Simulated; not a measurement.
Input:

Input:
```yaml
crystal:
  periodic: [false, false, false]
  atoms:
    - {symbol: C, position_ang: [1.58093010, 0.04953942, -0.02995235]}
    - {symbol: C, position_ang: [0.13464178, 0.21458987, 0.11555594]}
    - {symbol: C, position_ang: [-1.00848071, 0.68539638, 0.42164528]}
    - {symbol: C, position_ang: [-1.20181285, -0.59983899, -0.29285054]}
    - {symbol: H, position_ang: [1.92310216, -0.86717315, 0.45622775]}
    - {symbol: H, position_ang: [1.86685404, -0.00290909, -1.08319088]}
    - {symbol: H, position_ang: [2.09874659, 0.89600882, 0.42635425]}
    - {symbol: H, position_ang: [-1.43097948, -1.51079291, 0.25645335]}
    - {symbol: H, position_ang: [-1.48939321, -0.61325378, -1.34223451]}
basis:
  gaussian:
    orbitals: def2-TZVP
hamiltonian:
  xc: {name: PBE0}
magnetization: {spin_polarized: true, initial_magnetization: 1}
```

Question: Predict the final energy.

Answer: -155.12527 Eh (PBE0/def2-TZVP). The basis has 154 functions.
